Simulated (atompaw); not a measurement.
**Scattering properties, PAW (atompaw) potential for H**

| Property | Result |
| --- | --- |
| Element | hydrogen |
| Generator | atompaw 4.2.0.5 |
| Type | PAW |
| Functional | PBE |
| Relativity | non-relativistic |
| Frozen core | none |
| Valence charge | 1 |
| Reference configuration | 1s1 |
| Partial waves | 1s (bound): rc 0.80 bohr; 1s channel at 2.1 Ry: rc 0.80 bohr; 2p channel at -0.2 Ry: rc 0.80 bohr |
| Local potential | bessel scheme, radius 0.55 bohr |
| Core correction | none |
| Augmentation charge | sinc compensation charge, radius 0.60 bohr; PAW radius 0.80 bohr; waves and projectors: custom rrkj vanderbiltortho |

The phase is arctan(r·u′/u) with u = r·R(r), unwrapped; energies in Ry, scanned from -2 to 5 Ry. A pole is an energy at which the radial function vanishes at the test radius. The pseudo phase is shifted by a multiple of π to meet the all-electron one at the reference energy, and phase errors are pseudo minus all-electron; the curves can meet again beyond the range given. Levels narrower than the energy grid can be missing from the lists of poles.

Question: For each channel, where are the poles, and over which energies does the pseudopotential scatter like the atom?

Answer:

```
channel  radius (bohr)  reference energy (Ry)  poles, all-electron  poles, pseudo  unbroken range about the reference energy with phases within 0.05 rad  phase error 1 Ry above the reference energy (rad)
      s           0.80                  -0.48                 none           none                                                        the whole range                                             -0.000
      p           0.80                  -0.20                 none           none                                                        the whole range                                             +0.000
```

Phases in the p channel:

| E (Ry) | all-electron | pseudo |
| --- | --- | --- |
| -2.00 | 1.092 | 1.092 |
| -1.76 | 1.085 | 1.085 |
| -1.52 | 1.078 | 1.078 |
| -1.28 | 1.071 | 1.071 |
| -1.04 | 1.063 | 1.063 |
| -0.80 | 1.055 | 1.055 |
| -0.56 | 1.046 | 1.046 |
| -0.32 | 1.038 | 1.038 |
| -0.08 | 1.029 | 1.029 |
| 0.16 | 1.020 | 1.020 |
| 0.40 | 1.010 | 1.010 |
| 0.64 | 1.000 | 1.000 |
| 0.88 | 0.989 | 0.989 |
| 1.12 | 0.978 | 0.978 |
| 1.36 | 0.966 | 0.966 |
| 1.60 | 0.954 | 0.954 |
| 1.84 | 0.942 | 0.942 |
| 2.08 | 0.928 | 0.928 |
| 2.32 | 0.914 | 0.914 |
| 2.56 | 0.899 | 0.900 |
| 2.80 | 0.884 | 0.884 |
| 3.04 | 0.868 | 0.868 |
| 3.28 | 0.851 | 0.851 |
| 3.52 | 0.833 | 0.833 |
| 3.76 | 0.814 | 0.814 |
| 4.00 | 0.793 | 0.794 |
| 4.24 | 0.772 | 0.773 |
| 4.48 | 0.750 | 0.750 |
| 4.72 | 0.726 | 0.727 |
| 4.96 | 0.701 | 0.702 |

Cost: the atompaw run behind this needed 0.31 s on one thread (processor not recorded).
